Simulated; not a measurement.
A nudged elastic band was laid between two geometries of CH3AlBF (7 atoms, charge 0, multiplicity 1).

Computed with an electronic-structure code, RKS revPBE-D4/def2-SVP.

* movable images: 5
* climbing image: yes
* spring: 5.0 eV/Å²
* optimiser: quadratic models (default)
* start path: through a guess of the saddle point
* force threshold: 0.05 eV/Å
* iteration limit: 60
* end points: relaxed

First end point:

```xyz
7
Properties=species:S:1:pos:R:3
F -2.501 -0.405 1.216
C -1.652 -0.489 0.171
B -0.282 -0.055 0.113
Al 1.686 0.498 -0.178
H -2.110 -0.956 -0.728
H 2.504 1.189 1.014
H 2.355 0.219 -1.607
```

Last end point:

```xyz
7
Properties=species:S:1:pos:R:3
F -2.549 -1.048 -0.550
C -1.650 -0.456 0.263
B -0.286 -0.109 -0.035
Al 1.684 0.467 -0.263
H -2.057 -0.228 1.272
H 2.432 1.158 0.975
H 2.425 0.216 -1.661
```

Task: What changes between the two ends?

Result: No bond is made or broken.  The two ends are copies of one structure, up to a mirror image or an exchange of like atoms.

Task: Give the energies along the band, and the barrier.

Result: The forces met the threshold. The highest image is number 3 of 0 to 6, 0.37 eV above the ends, which have the same energy within 2 meV. A vibrational analysis at the climbing image gives one clearly imaginary mode, 346i cm⁻¹: a first-order saddle point.

```tsv
image	path coordinate (Å)	energy (eV)
0	0.00	0.00
1	0.60	0.07
2	1.20	0.25
3	1.80	0.37
4	2.40	0.25
5	3.00	0.07
6	3.61	0.00
```

Task: What is the geometry of the highest image?

Result: 
```xyz
7
Properties=species:S:1:pos:R:3:forces:R:3
F -2.379 -1.400 0.793 0.00 -0.01 0.00
C -1.706 -0.392 0.191 0.00 0.02 -0.01
B -0.302 -0.155 0.090 0.00 0.00 0.00
Al 1.732 0.390 -0.188 0.00 0.00 0.00
H -2.374 0.355 -0.294 0.00 -0.01 0.00
H 2.480 1.327 0.874 0.00 0.00 0.00
H 2.549 -0.127 -1.466 0.00 0.00 0.00
```

Task: What are the harmonic wavenumbers there?

Result: 346i, 100, 139, 345, 450, 496, 595, 636, 774, 1037, 1176, 1577, 1870, 1876, 2992 cm⁻¹.

The band took 37 iterations and roughly 4 core-minutes.

Time of the run: 4.4 min on 1 thread of Intel(R) Xeon(R) Platinum 8223CL CPU @ 3.00GHz (Skylake/Cascade Lake), with other jobs on the host, peak memory 0.15 GiB.
